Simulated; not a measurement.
The gradient vanishes at this geometry of N(SiH3)3.

```xyz
13

N     -0.0350     0.0000     0.0265
Si     1.6953     0.0000     0.3025
H      2.0252     0.0000     1.7619
H      2.2895    -1.2223    -0.3222
H      2.2895     1.2223    -0.3222
Si    -0.8545     1.5355    -0.1494
H     -0.7534     2.0733    -1.5433
H     -2.2980     1.3584     0.1921
H     -0.2263     2.5280     0.7773
Si    -0.8545    -1.5355    -0.1494
H     -0.7534    -2.0733    -1.5433
H     -0.2263    -2.5280     0.7773
H     -2.2980    -1.3584     0.1921
```
Charge 0, spin multiplicity 1.

Problem. A frequency calculation with PBE-D3(BJ)/def2-TZVP, restricted follows. What does it show?

Solution. First-order saddle, 66i cm⁻¹. Harmonic wavenumbers (cm⁻¹): 66i, 70, 88, 143, 164, 184 (the lowest ones). The lowest imaginary mode moves mainly H8, H13, H5, H4, H3. Stepping along it and relaxing lowers the energy by 1.82 kJ/mol: the bonds are kept, in a shape that is trigonal planar (that point against this one: another conformation, H–Si–N–Si torsions 0/1/60° against 27/29/37°), and the point group is then C3h (minimum). The finite-difference Hessian keeps the D3 coordination weights fixed.
